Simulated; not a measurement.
Ideal-gas functions of `[O][SnH]([F])[Cl]` radical at 298.15 K and 1 bar, from a frequency run at PBE0-D4/def2-TZVP.

Molar mass 190.17 g/mol, point group C1 (symmetry number 1), electronic degeneracy 2, moments of inertia 111.534, 208.922, 266.457 u Å². Harmonic wavenumbers (cm⁻¹, unscaled): 111, 153, 176, 396, 507, 534, 624, 643, 2006.

Use S(trans) = R[1.5 ln M + 2.5 ln T − 1.1517]; rotational temperatures θ = 24.2544 K / I; S(rot) = R[ln(√π/σ · √(T³/θAθBθC)) + 1.5]; for each mode x = 1.438777 ν̃/T, S = R[x/(eˣ − 1) − ln(1 − e⁻ˣ)] and H = RT x/(eˣ − 1); 1 cm⁻¹ = 0.0119627 kJ/mol; R = 8.31446 J/(mol·K).

Problem. By hand: the entropy, in J/(mol·K).

Solution. Translation 174.3. Rotation: θ = 0.2175, 0.1161, 0.091 K, giving 113.5. Vibration, mode by mode: 13.60, 11.02, 9.92, 4.09, 2.68, 2.42, 1.72, 1.60, 0.01, in all 47.1. Electronic 5.8. Sum 340.7 J/(mol·K).

Problem. By hand: H − E and G − E in kJ/mol, counted from the electronic energy.

Solution. Zero-point energy ½ × 5150 × 0.0119627 = 30.8; thermal vibration 7.8; translation, rotation and pV give 4 RT = 9.9. H − E = 48.5 kJ/mol, and G − E = 48.5 − 298.15 × 340.7/1000 = -53.1 kJ/mol.

Vibration gives 14 % of the entropy, 13.6 J/(mol·K) of it from the mode under 150 cm⁻¹: soft modes count most, and the harmonic formula is weakest for them. The sum counts one conformer and one mirror image; others add a mixing term.

Wall times of runs on this molecule (5 atoms): PBE0-D4/def2-TZVP relaxation, 45 s; PBE0-D4/def2-TZVP vibrational analysis, 65 s. They ran on 4 threads of Arm Neoverse V2. The hosts were shared, so the times are rough. The program was a development build.
